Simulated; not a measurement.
Results at the PBE0-D4/def2-TZVP geometry: HOMO energy (PBE/def2-TZVPP) -7.44 eV; LUMO energy (PBE0/def2-TZVPP) -1.74 eV; HOMO–LUMO gap (ωB97M-V/def2-TZVPP) 11.66 eV.

Each molecule was computed in one conformer, which needn't be the lowest.

**Question.** Which molecule gave them?
A. `O[Si]1([SeH])CN1`
B. `BCBr`
C. `B[C@@H](F)[C@H](O)F`
D. `BC(C)=N`

**Answer.** C. The others give `O[Si]1([SeH])CN1`: -5.46, -0.06, 10.66; `BCBr`: -7.25, -1.02, 11.69; `BC(C)=N`: -6.06, -2.03, 9.69.

Wall-clock times of runs on species here: PBE0-D4/def2-TZVP vibrational analysis (2 runs), 34 s to 2.3 min each. They ran on 2 threads of AMD EPYC 9R45 or Arm Neoverse V1. Shared hosts; development build.
